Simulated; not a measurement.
An input meant for SiMe2(NHMe)2 (C₄H₁₄N₂Si) (charge 0, singlet).

```yaml
crystal:
  periodic: [false, false, false]
  atoms:
    - {symbol: C, position_ang: [0.532522, -0.124412, 2.198457]}
    - {symbol: C, position_ang: [2.232732, 0.023457, -0.382421]}
    - {symbol: C, position_ang: [-1.682531, 1.774028, -0.087251]}
    - {symbol: C, position_ang: [-0.837523, -1.681738, -1.567572]}
    - {symbol: N, position_ang: [-0.303641, 1.406233, -0.342090]}
    - {symbol: N, position_ang: [-0.505689, -1.376925, -0.189693]}
    - {symbol: Si, position_ang: [0.472714, -0.017441, 0.310462]}
    - {symbol: H, position_ang: [1.128862, 0.713364, 2.614784]}
    - {symbol: H, position_ang: [0.999070, -1.069987, 2.546806]}
    - {symbol: H, position_ang: [-0.484992, -0.065756, 2.636669]}
    - {symbol: H, position_ang: [2.806805, -0.858351, -0.030812]}
    - {symbol: H, position_ang: [2.785949, 0.930666, -0.059842]}
    - {symbol: H, position_ang: [2.228853, 0.004104, -1.491659]}
    - {symbol: H, position_ang: [0.289938, 2.177371, -0.653924]}
    - {symbol: H, position_ang: [-2.166951, 2.231174, -0.979793]}
    - {symbol: H, position_ang: [-2.260651, 0.857712, 0.154677]}
    - {symbol: H, position_ang: [-1.821870, 2.485884, 0.763673]}
    - {symbol: H, position_ang: [-0.595218, -2.166905, 0.452273]}
    - {symbol: H, position_ang: [-1.870802, -2.084100, -1.671431]}
    - {symbol: H, position_ang: [-0.798909, -0.745380, -2.162743]}
    - {symbol: H, position_ang: [-0.148668, -2.412996, -2.058560]}
basis:
  gaussian: {orbitals: STO-3G}
magnetization: {spin_polarized: true, initial_magnetization: 8}
hamiltonian: {xc: {name: wB97X}}
scf: {omitted_lower_state_checks: [starts]}
```

```sh
$ dft run in.yaml --threads 4 --pin off --events-out ev --progress --plain --max-ram 4787MiB
```

It prints (some lines left out):

```
Functional definition: wB97X
722 factors; integrals over basis functions are off by at most 3.5e-5 eV
297 factors; integrals over basis functions are off by at most 2.0e-6 eV
mean field evaluation 1: about -15005.9036 eV, gradient 1.2e1 eV
mean field evaluation 2: about -15008.1610 eV, gradient 7.8e0 eV
mean field evaluation 4: about -15009.2202 eV, gradient 1.3e0 eV
mean field evaluation 8: about -15009.2793 eV, gradient 1.7e-1 eV
mean field evaluation 16: about -15009.2824 eV, gradient 1.9e-3 eV
mean field -15009.28238608 eV, -551.5809540313 hartree, gradient 8.1e-5 eV, S^2 20.005446; 0 other end points of the search recorded, 0 dependent functions left out
reference -15009.28235827 eV, -551.5809530094 hartree; 37, 29 occupied and 16, 24 virtual orbitals, 722 factors
Total energy: -15009.28235827 eV, -551.5809530094 hartree
Checks for a lower state left out: starts
```

In this input the spin is set far too high (8 unpaired electrons typed, 0 in the singlet as meant). The calculation finished and met its thresholds. The result belongs to that input, not to the species as meant.

The run behind this (21 atoms in its input) took 7 s of wall time on 4 threads of Arm Neoverse V1. The host was shared with other jobs. The program was a development build.
